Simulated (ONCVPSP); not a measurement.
Cu ONCV: all-electron and pseudo phase curves

- Element: Cu
- Generator: ONCVPSP 4.0.1
- Type: optimised norm-conserving Vanderbilt (ONCV)
- Functional: PBE
- Relativity: scalar-relativistic
- Frozen core: [Ne]
- Valence charge: 19
- Reference configuration: 3s2 3p6 3d10 4p1
- Partial waves: 3s: rc 1.15 bohr, ncon 4, nbas 8, qcut 10.1 1/bohr, 2 projectors, debl 0.4 Ha; 3p+4p: rc 1.20 bohr, ncon 4, nbas 7, qcut 11.3 1/bohr, 2 projectors; 3d: rc 0.90 bohr, ncon 4, nbas 9, qcut 15.4 1/bohr, 2 projectors, debl 2.5 Ha
- Local potential: polynomial inside 0.65 bohr (lpopt 5, dvloc0 1 Ha)
- Core correction: polynomial model core, fcfact 0.2

In the s channel the program set the typed energies aside and used -4.293, 0.250 Ha.

The phase is arctan(r·R′/R) of the radial function R(r), unwrapped; energies in Ha, scanned from -6 to 5 Ha. A pole is an energy at which the radial function vanishes at the test radius. The pseudo phase is shifted by a multiple of π to meet the all-electron one at the reference energy, and phase errors are pseudo minus all-electron; the curves can meet again beyond the range given. Levels narrower than the energy grid can be missing from the lists of poles.

For each channel, where are the poles, and over which energies does the pseudopotential scatter like the atom?

| channel | radius (bohr) | reference energy (Ha) | poles, all-electron | poles, pseudo | unbroken range about the reference energy with phases within 0.05 rad | phase error 1 Ha above the reference energy (rad) |
| --- | --- | --- | --- | --- | --- | --- |
| s | 1.16 | -4.29 | -3.38 | -3.38 | the whole range | -0.000 |
| p | 1.21 | -0.06 | -1.88 | -1.88 | the whole range | +0.000 |
| d | 0.91 | -0.26 | 2.84 | 2.84 | the whole range | +0.000 |

Phases in the s channel:

```
E (Ha)  all-electron  pseudo
 -5.96         0.667   0.667
 -5.40         0.019   0.019
 -4.84        -0.882  -0.882
 -4.28        -1.312  -1.312
 -3.72        -1.501  -1.501
 -3.16        -1.608  -1.608
 -2.60        -1.682  -1.682
 -2.04        -1.742  -1.742
 -1.48        -1.797  -1.797
 -0.92        -1.853  -1.853
 -0.36        -1.915  -1.915
  0.20        -1.988  -1.988
  0.76        -2.082  -2.082
  1.32        -2.211  -2.211
  1.88        -2.397  -2.398
  2.44        -2.675  -2.677
  3.00        -3.061  -3.064
  3.56        -3.482  -3.487
  4.12        -3.822  -3.828
  4.68        -4.054  -4.060
```

The ONCVPSP run behind this needed 3.3 s of wall time on one thread (processor not recorded).
